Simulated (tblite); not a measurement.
**Question.** Give a GFN2-xTB geometry of `C(c1sc(C(F)(F)F)nn1)#C`.

**Answer.** 
```xyz
12
C5HF3N2S angstrom
C      3.708   -0.164    0.980
C      2.532   -0.253    0.748
C      1.167   -0.313    0.459
N      0.384   -1.305    0.739
N     -0.856   -1.129    0.370
C     -1.072    0.004   -0.207
C     -2.404    0.443   -0.720
F     -3.353   -0.465   -0.519
F     -2.368    0.695   -2.040
F     -2.811    1.581   -0.132
S      0.338    1.017   -0.352
H      4.735   -0.111    1.193
```

Any rigid rotation of these coordinates is as good. Atoms count from 1 in this order. The C–S distances run from 1.742 Å (C6–S11, aromatic) to 1.764 Å (C3–S11, aromatic), a spread of 0.022 Å. N4 (pyridine-type nitrogen) is bent (angle 114.2°). The C–C distances run from 1.202 Å (C1≡C2, drawn triple) to 1.493 Å (C6–C7, drawn single), a spread of 0.291 Å. The 5-membered ring C3–N4–N5–C6–S11 has internal angles of 84.5° to 114.4° (sum 540°, against 540° for a flat polygon); it is planar, 0.00 Å rms from its mean plane, widest ring torsion 0°.

Bonds between heavy atoms (Å): C1≡C2 1.202, C2–C3 1.397, C3–N4 1.295, N4–N5 1.306, N5–C6 1.290, C6–C7 1.493, C7–F8 1.329, C7–F9 1.344, C7–F10 1.344, C6–S11 1.742, C3–S11 1.764.

Computed geometry: GFN2-xTB, gas phase.

Point group: Cs (tolerance 0.08 Å). Its lowest GFN2-xTB frequency is 12 cm⁻¹, too small to tell a flat minimum from a shallow saddle.

Wall-clock times with 12 atoms in the input: GFN2-xTB geometry optimisation, 0.26 s; GFN2-xTB harmonic vibrations run, 0.73 s. They ran on one thread of Arm Neoverse N1. The times give a sense of scale, and aren't a controlled comparison. The hosts were shared, so the times are rough.
